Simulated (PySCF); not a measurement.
SMILES C1=C(B(F)F)C=CC1=C, C₆H₅BF₂

Cartesian coordinates in Å; atom numbers follow the order of the lines, from 1:
```xyz
14

C    -2.4959   -0.4278   -0.1529
C    -1.2231   -0.0469   -0.0071
C    -0.7235    1.2199    0.5230
C     0.6169    1.1898    0.4950
C     1.0717   -0.0969   -0.0551
B     2.5370   -0.5276   -0.2544
F     2.8754   -1.7043   -0.7576
F     3.5717    0.2341    0.0574
C    -0.0387   -0.8247   -0.3506
H    -3.3133    0.2153    0.1285
H    -2.7509   -1.3934   -0.5577
H    -1.3571    2.0152    0.8665
H     1.2953    1.9598    0.8123
H    -0.0662   -1.8130   -0.7694
```

The calculation used quadratic response CAM-B3LYP/aug-cc-pVDZ first hyperpolarisability, Taylor convention, gas phase (PySCF 2.14.0). Geometry: GFN2-xTB.

Q: Give β for the processes computed.

A: In au, Taylor convention; the vector part is βᵢ = ⅓ Σⱼ (βᵢⱼⱼ + βⱼᵢⱼ + βⱼⱼᵢ); β∥ is 3/5 of the vector part along the dipole, the dipole points from − to +:
| process | λ (nm) | β vector norm | β∥ | β HRS | depolarisation ratio |
| --- | --- | --- | --- | --- | --- |
| static β(0;0,0) | ∞ | 110.4 | 63.0 | 78.2 | 2.12 |
| second harmonic β(−2ω;ω,ω) | 1550 | 136.6 | 78.2 | 89.8 | 2.24 |
| Pockels β(−ω;ω,0) | 1550 | 118.5 | 67.7 | – | – |
| second harmonic β(−2ω;ω,ω) | 1064 | 174.8 | 100.2 | 106.4 | 2.37 |
| Pockels β(−ω;ω,0) | 1064 | 128.3 | 73.4 | – | – |
| Pockels β(−ω;ω,0) | 694.3 | 157.6 | 90.4 | – | – |

Second harmonics within 0.3 eV of the first excitation or beyond it are left out.

Q: Which lowest excitations, dipole and polarisabilities go with it?

A: S1 3.39 eV (f = 0.005); S2 5.16 eV (f = 0.398); S3 5.99 eV (f = 0.000); dipole 3.30 D; isotropic α 86.8 au static, 87.5 au at 1550 nm, 88.3 au at 1064 nm, 89.7 au at 775 nm, 90.4 au at 694.3 nm, 93.4 au at 532 nm.

The PySCF run behind this (14 atoms in its input) took 62 s of wall time on one thread of Arm Neoverse V1, with a peak memory of 1.1 GiB. The host was shared, so the time is rough.
